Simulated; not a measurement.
Program: an electronic-structure code.

input.yaml

```yaml
crystal:
  periodic: [false, false, false]
  atoms:
    - { symbol: Zr, position_ang: [-0.0563, 0.059708, 0.164293] }
    - { symbol: Cl, position_ang: [-0.604681, -0.454335, 2.448835] }
    - { symbol: F, position_ang: [1.729734, -0.007759, -0.519154] }
    - { symbol: Cl, position_ang: [-1.476948, 1.686796, -0.846219] }
    - { symbol: F, position_ang: [-0.671261, -1.539425, -0.641479] }
    - { symbol: O, position_ang: [1.10723, 1.82242, 1.216685] }
    - { symbol: H, position_ang: [1.987878, 2.045496, 0.938036] }
    - { symbol: H, position_ang: [0.921148, 2.2329, 2.051803] }
basis:
  gaussian: { orbitals: def2-SVP }
hamiltonian:
  xc: hf
neb:
  order_check: false
  images: 6
  f_tol: 0.05
  max_iterations: 8
  climbing: false
  final_atoms:
    - { symbol: Zr, position_ang: [0.55516337, 0.39251754, -0.26907044] }
    - { symbol: Cl, position_ang: [-0.72084423, 0.65620056, 2.91454231] }
    - { symbol: F, position_ang: [1.14527218, 0.1621373, -2.05920855] }
    - { symbol: Cl, position_ang: [-1.3361708, 1.87929724, -0.44227168] }
    - { symbol: F, position_ang: [0.12774498, -1.37549837, 0.29853433] }
    - { symbol: O, position_ang: [2.02509961, 1.13773903, 0.66912593] }
    - { symbol: H, position_ang: [2.7479085, 1.49729564, 1.15286013] }
  initial_path: idpp
```

Command:

```bash
$ dft run input.yaml --threads 2 --pin off --max-ram 3072MiB --backend cpu --events-out ev --progress --plain --runs-dir out
```

Q: What does the program answer?

A: The program refused the input.

```
Error: invalid value for `neb.final_atoms`: lists 7 atoms but crystal.atoms has 8 — the final endpoint must contain the same atoms in the same order
```

Time and hardware: the run behind this (8 atoms in its input) lasted 0.03 s of wall time on 2 threads of Intel Xeon Platinum 8259CL (Skylake/Cascade Lake). The host was shared, and the program was a development build.
